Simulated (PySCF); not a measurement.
**Exercise with solution: refractive index and permittivity of the vapour**

B(H)2(Cl)(SH2) (BClH4S), SMILES BCl.S (of its parts, which are bonded in the computed structure), neutral, multiplicity 1.

Coordinates come from a PBE0-D3(BJ)/def2-TZVP optimisation.

PBE/def2-TZVPD run with PySCF gives a mean static polarisability of 57.8 bohr³ and a dipole moment of 4.09 D. Take an ideal gas at 298.15 K and 1 bar, whether or not the substance is that volatile.

### Question
Work out n − 1 in the optical limit and the static ε − 1.

### Answer

Polarisability volume α' = 57.8 × 0.148185 = 8.57 Å³. Number density N = p/kT = 2.43e-5 Å⁻³.
Dilute limit of Lorentz–Lorenz: n − 1 = 2π N α' = 0.0013.
Orientation term of Debye: μ²/(3kT) = 8.098 Å³ × μ²(D²) = 135.46 Å³.
ε − 1 = 4π N (α' + μ²/3kT) = 0.044. Orientation of the dipole supplies 94 % of the static response; it can't follow optical fields. Vibrational polarisation and dispersion are left out.
